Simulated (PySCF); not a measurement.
No relativistic terms, equivalent nuclei averaged, one computed conformer, gas phase. PBE0/pcSseg-1 with gauge-including orbitals; structure optimised with GFN2-xTB; PySCF.

δ = σ(ref) − σ, references computed at the same level: ¹H, ¹³C vs TMS. Shifts are as computed. Against solution values, carbons near 30 ppm lie about +3 ppm off and those near 130 ppm about +5 ppm; carbons on Cl a further +6 ppm. Of 1309 compounds with measured shifts, 239 miss one by over three times the rms of a fit or turn the order of signals round; such compounds aren't used in these exercises. Carbons bonded to Cl come out too deshielded.

Problem. Order these molecules by the shift of their most deshielded carbon-bound hydrogen, lowest δ first.
A. CC(C)F
B. CC#C[Si](F)(Cl)Cl
C. C/C(=C(/[SiH3])CF)C1CC1

Solution. B (2.13 ppm, hydrogen on a propargylic methyl carbon), A (4.95 ppm, hydrogen on an sp3 CH bonded to F), C (5.38 ppm, hydrogen on an allylic sp3 CH2 bonded to F).

Problem. Order these molecules by the shift of their most shielded carbon-bound hydrogen, lowest δ first.
A. C#CP(C)C(F)=C(F)F
B. C#C[SiH2]C(F)(Cl)Cl
C. CC(C)F
D. C/C(=C(/[SiH3])CF)C1CC1

Solution. D (0.53 ppm, hydrogen on a three-membered-ring carbon), C (1.32 ppm, hydrogen on a methyl carbon), A (1.69 ppm, hydrogen on a methyl carbon bonded to P), B (2.08 ppm, hydrogen on a terminal alkyne carbon).

Problem. How many ¹³C and ¹H signals does each give (equivalence by symmetry and fast rotation, but not about amide C–N or C=N bonds)? `CC(C)F`, `C#CP(C)C(F)=C(F)F`, `C/C(=C(/[SiH3])CF)C1CC1`, `CC#C[Si](F)(Cl)Cl`, `C#C[SiH2]C(F)(Cl)Cl`

Solution. CC(C)F: 2 C, 2 H; C#CP(C)C(F)=C(F)F: 5 C, 2 H; C/C(=C(/[SiH3])CF)C1CC1: 6 C, 6 H; CC#C[Si](F)(Cl)Cl: 3 C, 1 H; C#C[SiH2]C(F)(Cl)Cl: 3 C, 2 H.

Cost: 5 timed runs behind this (PBE0/pcSseg-1 NMR shielding; inputs of 10 to 22 atoms) needed 6.7 s to 1.8 min of wall time each (median 24 s), on one thread of various Arm Neoverse processors (where recorded). Some hosts were shared with other jobs, which can slow a run.
